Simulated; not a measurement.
Reactions of C₂H₆INSi, SMILES `N=C([SiH3])CI`.

Computed with an electronic-structure code on PBE0-D4/def2-TZVP structures; ΔE is electronic, products minus reactants. CCSD(T)/CBS adds triple-zeta CCSD(T) − MP2 to the extrapolated MP2 energy (def2 sets, frozen cores). This one scheme is used for every species, atoms too. Functionals use def2-TZVPP. B3LYP here is the variant with VWN-RPA as its local correlation; programs differ in this. Open shells (•) are unrestricted, without spin–orbit coupling. Spin–orbit coupling would lower the free atoms: a little for C, Si; strongly for I. Elements past krypton have def2 core potentials. For I outer-core shells are correlated without core-valence functions, so the limit isn't a true one: a few kJ/mol of doubt a bond, and 10 to 20 or more in all where bonds break to atoms. One conformer a species, not always the lowest.

```tsv
reaction	r2SCAN-D4 (kcal/mol)	B3LYP-D4 (kcal/mol)	CCSD/CBS(def2) (kcal/mol)	MP2/CBS(def2) (kcal/mol)
`N=C([SiH3])CI` + CH₄ → `CC(=N)CI` + SiH₄	2.0	2.3	1.6	2.5
`N=C([SiH3])CI` → 2 C• + 6 H• + I• + N• + Si•	900.5	903.3	886.7	915.7
`N=C([SiH3])CI` + H–F → `N=C(F)[SiH3]` + `CI`	-1.9	-0.3	3.0	6.7
`N=C([SiH3])CI` + H₂ → `CC(=N)[SiH3]` + HI	-16.5	-16.1	-16.6	-12.0
`N=C([SiH3])CI` + CH₃OH → `COCI` + `N=C[SiH3]`	8.5	8.7	11.2	13.2
`N=C([SiH3])CI` + `O=CO` → `O=COCI` + `N=C[SiH3]`	16.4	15.8	16.8	19.4
`N=C([SiH3])CI` + HCl → `N=C([SiH3])CCl` + HI	3.2	3.9	5.0	6.9
`N=C([SiH3])CI` + H₂O → `N=C(O)[SiH3]` + `CI`	-8.0	-6.4	-3.6	-1.5
```

**Question.** Give the CCSD(T)/CBS values in the same order. (An estimate is asked.)

**Answer.** The calculation gave: 2.1, 903.4, 3.9, -14.7, 11.3, 17.2, 5.5, -3.0 kcal/mol.

Largest T1 diagnostic: 0.016, for `O=CO`.

Wall times of runs on species here (2 to 11 atoms): PBE0-D4/def2-TZVPP single point (19 runs), 0.05 to 4.6 s each; r2SCAN-D4/def2-TZVPP single point (19 runs), 0.2 to 7 s each; PBE0-D4/def2-TZVP relaxation (19 runs), 0.15 to 64 s each; PBE0-D4/def2-TZVP vibrational analysis (17 runs), 0.15 s to 3.3 min each. They ran on 2 to 4 threads of various AMD EPYC, Arm Neoverse and Intel Xeon processors (where recorded). Some hosts were shared, so the times are rough. The program was a development build.
